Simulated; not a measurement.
Results of a calculation; reference values are marked as such.
All-electron atom: Ce in [Xe] 4f1 5d1 6s2. Code: a radial shooting solver on a logarithmic mesh with Libxc functionals. Model: Dirac Kohn-Sham, PBEsol, spin-unpolarised, spherical densities, finite nucleus; open shells are shared between the two j in proportion to 2j + 1; Fermi nuclear charge, rms radius 4.8771 fm.

Normalised radial functions P(r) = r R(r) (large component), r in bohr:

r,4f7/2,5d3/2
0.00427,0.0000,0.0001
0.0069,0.0000,0.0003
0.01106,0.0000,0.0012
0.01788,0.0001,0.0039
0.02889,0.0007,0.0128
0.04632,0.0036,0.0367
0.07485,0.0171,0.0897
0.121,0.0687,0.1614
0.1939,0.2158,0.1615
0.3134,0.5144,-0.0342
0.5065,0.8526,-0.2698
0.812,0.9336,-0.1112
1.312,0.6875,0.3785
2.121,0.3461,0.6270
3.4,0.1187,0.4751
5.495,0.0255,0.2086
8.88,0.0025,0.0420
14.24,0.0001,0.0029

4f7/2: eigenvalue -5.277 eV, 0 radial nodes, <r> = 1.11 bohr, 90 % of the charge inside 1.92 bohr. 5d3/2: eigenvalue -3.194 eV, 2 radial nodes at r = 0.295, 0.915 bohr, <r> = 2.91 bohr, 90 % of the charge inside 4.66 bohr.

The calculation behind this took 0.26 s (wall time) on one thread (processor not recorded).
